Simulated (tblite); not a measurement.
Compound: C7H10O.
Numbering: `[CH2:1]=[CH:2]/[CH:3]=[CH:4]\[CH:5]=[CH:6]\[CH2:7][OH:8]` (hydrogens: H9, H10 on C1; H11 on C2; H12 on C3; H13 on C4; H14 on C5; H15 on C6; H16, H17 on C7; H18 on O8)

Computed with GFN2-xTB (tblite), gas phase: L-BFGS steps from a force-field or distance-geometry start until the largest atomic force falls under 0.01 eV/Å.

Step 6: E = -654.7347 eV
```
atom  x, y, z in Å  |  force x, y, z in eV/Å
C1      3.4873    0.9326    0.3435    0.135   0.033   0.018
C2      2.2468    0.4838    0.1730   -0.090   0.058  -0.064
C3      1.7608   -0.7381    0.7520    0.009  -0.025   0.026
C4      0.5264   -1.2632    0.6489    0.005  -0.056  -0.010
C5     -0.5986   -0.7296   -0.0684    0.054   0.061   0.030
C6     -1.7833   -1.3435   -0.1065   -0.085  -0.035  -0.005
C7     -2.9973   -0.8227   -0.8138   -0.036   0.026   0.003
O8     -2.8813    0.4981   -1.2786   -0.001   0.015   0.048
H9      3.8313    1.8507   -0.1017   -0.029  -0.003  -0.004
H10     4.2105    0.3960    0.9351   -0.004  -0.037   0.021
H11     1.5628    1.0599   -0.4295   -0.098   0.035  -0.060
H12     2.4904   -1.2814    1.3353    0.072  -0.050   0.065
H13     0.3351   -2.2003    1.1558   -0.012  -0.043   0.022
H14    -0.4646    0.2052   -0.5941   -0.030   0.011  -0.014
H15    -1.9305   -2.2909    0.3958    0.015   0.010  -0.005
H16    -3.8742   -0.9120   -0.1526    0.002  -0.048   0.082
H17    -3.2077   -1.4329   -1.6962    0.050  -0.055  -0.097
H18    -2.7226    1.0565   -0.5096    0.046   0.103  -0.055
```

Step 7: E = -654.7373 eV
```
atom  x, y, z in Å  |  force x, y, z in eV/Å
C1      3.4864    0.9326    0.3436    0.172   0.043   0.021
C2      2.2456    0.4852    0.1721   -0.140   0.032  -0.067
C3      1.7616   -0.7378    0.7528   -0.015  -0.050   0.025
C4      0.5270   -1.2649    0.6491    0.010  -0.016  -0.021
C5     -0.5988   -0.7298   -0.0681    0.004  -0.016   0.057
C6     -1.7846   -1.3458   -0.1044    0.043   0.050  -0.018
C7     -2.9969   -0.8220   -0.8113   -0.026   0.014  -0.013
O8     -2.8849    0.4983   -1.2779    0.006   0.031   0.053
H9      3.8321    1.8511   -0.1015   -0.036  -0.027   0.009
H10     4.2106    0.3937    0.9357   -0.056  -0.002  -0.016
H11     1.5568    1.0585   -0.4315   -0.032   0.014  -0.020
H12     2.4944   -1.2794    1.3359    0.033  -0.037   0.045
H13     0.3309   -2.2021    1.1550    0.019  -0.026   0.019
H14    -0.4670    0.2051   -0.5938   -0.027   0.008  -0.011
H15    -1.9299   -2.2940    0.3970    0.008   0.022  -0.011
H16    -3.8712   -0.9197   -0.1486   -0.028  -0.018   0.064
H17    -3.2024   -1.4268   -1.6985    0.028  -0.080  -0.082
H18    -2.7184    1.0660   -0.5172    0.037   0.057  -0.035
```

Step 8: E = -654.7387 eV
```
atom  x, y, z in Å  |  force x, y, z in eV/Å
C1      3.4873    0.9328    0.3437    0.036   0.008  -0.005
C2      2.2439    0.4868    0.1708   -0.051   0.004  -0.020
C3      1.7622   -0.7383    0.7537   -0.014  -0.029   0.006
C4      0.5277   -1.2664    0.6488    0.005  -0.008  -0.008
C5     -0.5998   -0.7302   -0.0670    0.098   0.039   0.040
C6     -1.7842   -1.3457   -0.1038   -0.033  -0.004  -0.015
C7     -2.9976   -0.8217   -0.8105    0.004   0.002  -0.010
O8     -2.8865    0.4990   -1.2767   -0.006   0.022   0.022
H9      3.8320    1.8513   -0.1015   -0.022  -0.021   0.009
H10     4.2102    0.3921    0.9362   -0.065   0.009  -0.025
H11     1.5527    1.0584   -0.4332    0.007   0.001   0.004
H12     2.4972   -1.2792    1.3371   -0.003  -0.012   0.017
H13     0.3290   -2.2038    1.1551    0.036  -0.005   0.008
H14    -0.4687    0.2054   -0.5940   -0.026  -0.024   0.013
H15    -1.9294   -2.2952    0.3975    0.008   0.050  -0.026
H16    -3.8702   -0.9240   -0.1453   -0.025  -0.003   0.031
H17    -3.1990   -1.4252   -1.7012    0.017  -0.061  -0.037
H18    -2.7155    1.0722   -0.5215    0.033   0.031  -0.005
```

Question: Estimate the geometry and energy of step 9. (The exact step hangs on the optimiser's Hessian estimate; all steps are aligned on step 8, rigid shifts and turns removed.)

Answer: E = -654.7392 eV, largest force 0.057 eV/Å
```
atom  x, y, z in Å  |  force x, y, z in eV/Å
C1      3.4877    0.9328    0.3435   -0.031  -0.005  -0.017
C2      2.2432    0.4875    0.1702   -0.019  -0.018   0.004
C3      1.7624   -0.7388    0.7540    0.013  -0.006   0.000
C4      0.5281   -1.2672    0.6487    0.003  -0.006   0.004
C5     -0.5988   -0.7296   -0.0660    0.012  -0.009   0.025
C6     -1.7846   -1.3455   -0.1040    0.036   0.035  -0.011
C7     -2.9981   -0.8217   -0.8107    0.003  -0.005  -0.008
O8     -2.8868    0.4995   -1.2760   -0.014   0.013   0.006
H9      3.8314    1.8512   -0.1015   -0.011  -0.010   0.005
H10     4.2092    0.3917    0.9362   -0.054   0.004  -0.019
H11     1.5515    1.0589   -0.4340    0.018  -0.006   0.013
H12     2.4979   -1.2798    1.3381   -0.018   0.003   0.000
H13     0.3293   -2.2045    1.1555    0.035  -0.001   0.003
H14    -0.4695    0.2052   -0.5940   -0.014  -0.010   0.012
H15    -1.9291   -2.2945    0.3971    0.004   0.034  -0.019
H16    -3.8705   -0.9248   -0.1438   -0.009   0.000   0.003
H17    -3.1980   -1.4265   -1.7027    0.015  -0.029   0.000
H18    -2.7142    1.0743   -0.5222    0.031   0.016   0.002
```

The energy changes by -0.0005 eV. The first-order estimate −F·Δx gives -0.0008 eV and the mean of the old and new forces, exact on a quadratic surface, -0.0005 eV. The step makes an angle of 44° with the force vector and moves no atom by more than 0.003 Å.

The cost below is that of the whole relaxation. Time: 0.26 s. Hardware: one thread of an Arm Neoverse V1, no GPU, shared host with 32 logical CPUs at a one-minute load of 9.7.
